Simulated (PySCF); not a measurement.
The same groups moved round the core (silole amino). All species are isolated molecules in the gas phase. One relaxed conformer stands for each flexible species; it need not be the lowest. Strings in code marks are SMILES.

The four lowest singlet excitations (Tamm–Dancoff). All values below come from PBE-D3(BJ)/def2-TZVP run with PySCF. Excitations are Tamm–Dancoff values on a coarser integration grid. The basis has no diffuse functions, so Rydberg states are missing or too high.

```csv
state,energy (eV),wavelength (nm),oscillator strength
S1,3.65,340,0.042
S2,4.90,253,0.003
S3,5.33,233,0.006
S4,5.50,225,0.090
```

Task: Name which member gives these states.
A. `NC1=C[SiH2]C=C1`
B. `NC1=CC=C[SiH2]1`
C. `N[SiH]1C=CC=C1`

Result: A, `NC1=C[SiH2]C=C1`
